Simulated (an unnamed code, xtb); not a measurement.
Relaxing a trial structure of C2H5F3Si

The starting geometry of this gas-phase singlet has its atoms placed at random.

```xyz
11

C     0.6671   -0.4642   -1.0534
C    -1.0638    0.6321   -0.9141
F     0.4665   -1.6429    0.4358
F    -1.9600    1.0697    0.5829
F    -1.2789   -1.7564   -0.5443
Si   -0.6101   -0.5850    1.3723
H     0.8758   -0.9813    1.9337
H     0.3010   -0.4154   -0.0996
H     0.2049    0.5821   -0.7174
H    -0.3006   -1.2744   -0.4810
H    -0.0149    0.9498    1.1346
```

**Question.** Guess where an optimisation with r2SCAN-D4/def2-SVP ends from this start.

**Answer.** It loosens into C2H4F2Si + FH, which stay close as a complex. Distances that change by over a tenth: C1–H10 (1.39 → 2.36 Å), Si6–H11 (1.66 → 1.48 Å). Contacts that open: C2–H9 (1.28 → 2.09 Å), Si6–H8 (1.74 → 2.56 Å). Contacts that close: C1–C2 (2.05 → 1.43 Å), C1–Si6 (2.74 → 1.96 Å), C2–F4 (1.80 → 1.32 Å).

The energy falls by 21.27 eV over 68 steps:

| step | E − E(last) (eV) |
| --- | --- |
| 1 | 21.275 |
| 8 | 5.367 |
| 16 | 3.528 |
| 23 | 3.347 |
| 31 | 3.308 |
| 38 | 2.325 |
| 46 | 0.056 |
| 53 | 0.018 |
| 61 | 0.015 |
| 68 | 0.000 |

Final geometry (Å):

```yaml
atoms:
  - { symbol: C, position_ang: [0.2243, 0.3399, -0.4161] }
  - { symbol: C, position_ang: [-1.1604, 0.3714, -0.7741] }
  - { symbol: F, position_ang: [1.0705, -2.0914, 0.9453] }
  - { symbol: F, position_ang: [-1.7099, 1.5392, -0.5183] }
  - { symbol: F, position_ang: [-1.2095, -2.0917, -0.5659] }
  - { symbol: Si, position_ang: [0.2017, -0.7539, 1.2055] }
  - { symbol: H, position_ang: [1.0129, 0.0708, 2.1445] }
  - { symbol: H, position_ang: [0.7524, 1.2914, -0.2400] }
  - { symbol: H, position_ang: [0.7740, -0.3859, -1.0406] }
  - { symbol: H, position_ang: [-1.5270, -1.1805, -0.8552] }
  - { symbol: H, position_ang: [-1.1421, -0.9951, 1.7645] }
```

From the same start GFN2-xTB ends elsewhere, in pieces: F2H2Si + C2H3F.

From so rough a start the end depends on the optimiser's path, so another program may land elsewhere. No frequencies were run, so the end isn't proven a minimum. Run with the unnamed code, 95 s on 2 threads of Intel(R) Xeon(R) 6975P-C (Granite Rapids), on a shared host.
